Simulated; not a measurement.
Reactions of CH3NSe, SMILES `N=C[SeH]`.

Computed with an electronic-structure code on PBE0-D4/def2-TZVP structures; ΔE is electronic, products minus reactants. CBS: MP2 limit from def2 TZ/QZ plus the TZ coupled-cluster correction, frozen cores. This one scheme is used for every species. DFT in def2-TZVPP. B3LYP here is the variant with VWN-RPA as its local correlation; programs differ in this. For Ga, Ge, Se outer-core shells are correlated without core-valence functions, which leaves a few kJ/mol of doubt a bond. Scalar relativity is left out up to krypton. Each species was taken in one conformer, which may not be the lowest.

```json
{"reaction": "`N=C[SeH]` + H₂ → H₂Se + `C=N`", "CCSD(T)/CBS(def2) (kJ/mol)": "-45"}
{"reaction": "`N=C[SeH]` + `[Cl][GeH2][Cl]` → `[Cl][GeH]([Cl])[SeH]` + `C=N`", "CCSD(T)/CBS(def2) (kJ/mol)": "?"}
{"reaction": "`N=C[SeH]` + `BCl` → `ClB[SeH]` + `C=N`", "CCSD(T)/CBS(def2) (kJ/mol)": "?"}
{"reaction": "`N=C[SeH]` + `CC[SiH3]` → `CC([SiH3])C=N` + H₂Se", "CCSD(T)/CBS(def2) (kJ/mol)": "-10"}
{"reaction": "`N=C[SeH]` + `C[SeH]` → `C[Se]C=N` + H₂Se", "CCSD(T)/CBS(def2) (kJ/mol)": "-8"}
{"reaction": "`N=C[SeH]` + `[F][GaH2]` → `[F][GaH][SeH]` + `C=N`", "CCSD(T)/CBS(def2) (kJ/mol)": "-137"}
{"reaction": "`N=C[SeH]` + `C#CC` → `C#CC[SeH]` + `C=N`", "CCSD(T)/CBS(def2) (kJ/mol)": "30"}
```

Question: Fill in the missing values. (Best estimate.)

Answer: Computed: `N=C[SeH]` + `[Cl][GeH2][Cl]` → `[Cl][GeH]([Cl])[SeH]` + `C=N`: -86.8 kJ/mol; `N=C[SeH]` + `BCl` → `ClB[SeH]` + `C=N`: -105.6 kJ/mol.

Largest T1 diagnostic: 0.014, for `[F][GaH2]`.

Wall times of runs on species here (2 to 14 atoms): PBE0-D4/def2-TZVPP single point (16 runs), 0.05 to 3.7 s each; PBE0-D4/def2-TZVP vibrational analysis (15 runs), 0.15 s to 2.4 min each. They ran on 2 to 4 threads of various AMD EPYC and Arm Neoverse processors (where recorded). Some hosts were shared, and the program was a development build.
